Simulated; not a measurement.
A set of 12 reactions (ligand exchange), with CCSD(T)/CBS values in kJ/mol:

| reaction | ΔE |
| --- | --- |
| `C[BH][GeH2][CH3]` + CH₃OH → `CBOC` + `[CH3][GeH3]` | -163.7 |
| `CBCC` + `BS` → `BSBC` + `CC` | -71.4 |
| `C=C[SiH3]` + `[OH][Al]([Cl])[Cl]` → `[SiH3][O][Al]([Cl])[Cl]` + `C=C` | -108.1 |
| `C[O][SnH]([CH3])[NH2]` + H₂Se → `C[O][SnH]([CH3])[SeH]` + NH₃ | -90.6 |
| `[CH3][In]([NH2])[OH]` + `O[SiH3]` → `[CH3][In]([NH2])[O][SiH3]` + H₂O | -30.8 |
| `CC(C)[NH][InH][Cl]` + HI → `[Cl][InH][I]` + `CC(C)N` | -124.4 |
| `OCO[SiH2]F` + `CO[SiH2]N` → `CO[SiH2]N[SiH2]F` + `OCO` | 28.2 |
| `[OH][Zn][O][SiH3]` + H₂S → `[OH][Zn][SH]` + `O[SiH3]` | -37.2 |
| `FCO[SiH2]BCl` + HBr → `FCO[SiH2]Br` + `BCl` | -126.2 |
| `[SiH3][O][SnH2][Cl]` + `C[O][Hf]([NH2])([OH])[OH]` → `C[O][Hf]([NH2])([OH])[O][SiH3]` + `[OH][SnH2][Cl]` | -14.5 |
| `BO[Si](F)(F)Br` + HCl → `F[Si](F)(Cl)Br` + `BO` | 10.3 |
| `C=N[SiH](O)[GaH2]` + CH₃OH → `CO[SiH](O)[GaH2]` + `C=N` | -62.6 |

Isolated molecules relaxed with PBE0-D4/def2-TZVP; ΔE leaves out vibrations. CBS: MP2 limit from def2 TZ/QZ plus the TZ coupled-cluster correction, frozen cores. This one scheme is used for every species. Functionals use def2-TZVPP. B3LYP here is the variant with VWN-RPA as its local correlation; programs differ in this. def2 core potentials past Kr. For Br, Ga, Ge, Hf, I, In, Se, Sn outer-core shells are correlated without core-valence functions, which leaves a few kJ/mol of doubt a bond. Scalar relativity is left out up to krypton. Each species was taken in one conformer, which may not be the lowest.

**Question.** Give the mean, mean absolute and largest difference (level minus CCSD(T)/CBS, kJ/mol) for: PBE-D4, PBE0-D4, ωB97M-V, B2PLYP, B3LYP, HF/def2-TZVPP, MP2/def2-TZVPP, SCS-MP2/def2-TZVPP, CCSD/def2-TZVPP, CCSD(T)/def2-TZVPP, HF/def2-QZVPP, MP2/def2-QZVPP, SCS-MP2/def2-QZVPP, MP2/CBS(def2). (Best estimate.)

**Answer.** The calculation gave: 
```
             level  mean  mean absolute  largest
            PBE-D4   1.6            6.9     17.5
           PBE0-D4  -0.5            5.4      9.7
           ωB97M-V  -0.3            3.3     -7.4
            B2PLYP  -0.7            3.5    -10.0
             B3LYP  -0.5            4.8     11.1
     HF/def2-TZVPP  -5.2           10.2    -34.5
    MP2/def2-TZVPP  -0.8            2.9     -6.8
SCS-MP2/def2-TZVPP   0.1            4.1      9.7
   CCSD/def2-TZVPP   1.5            3.7      8.6
CCSD(T)/def2-TZVPP   1.8            3.4      8.2
     HF/def2-QZVPP  -5.2           10.7    -34.1
    MP2/def2-QZVPP  -1.8            2.5     -9.8
SCS-MP2/def2-QZVPP  -1.0            3.2     -7.4
     MP2/CBS(def2)  -2.6            3.2    -11.7
```

The largest T1 diagnostic in the set is 0.016, for `[OH][Zn][O][SiH3]` (customary mark 0.02).

CCSD(T)/CBS is a level of theory with its own doubt, and the functionals carry their triple-zeta basis error, so these figures describe this set and don't rank the functionals.

Wall-clock times of runs on species here (2 to 16 atoms): PBE-D4/def2-TZVPP single point (46 runs), 0.2 to 9 s each on 2 to 4 threads, plus one NVIDIA H100 GPU for 8 of the runs; wB97M-V/def2-TZVPP single point (46 runs), 0.55 to 22 s each on 2 to 4 threads, plus one NVIDIA H100 GPU for 8 of the runs; CCSD(T)/def2-TZVPP single point (44 runs), 0.25 s to 5.4 min each on 2 to 4 threads, plus one NVIDIA H100 GPU for 11 of the runs; PBE0-D4/def2-TZVP vibrational analysis (36 runs), 0.8 s to 3.1 min each on 2 to 4 threads, plus one NVIDIA H100 GPU for 6 of the runs. They ran on various AMD EPYC, Arm Neoverse and Intel Xeon processors (where recorded). Some hosts and some GPUs were shared, so the times are rough. The program was a development build.
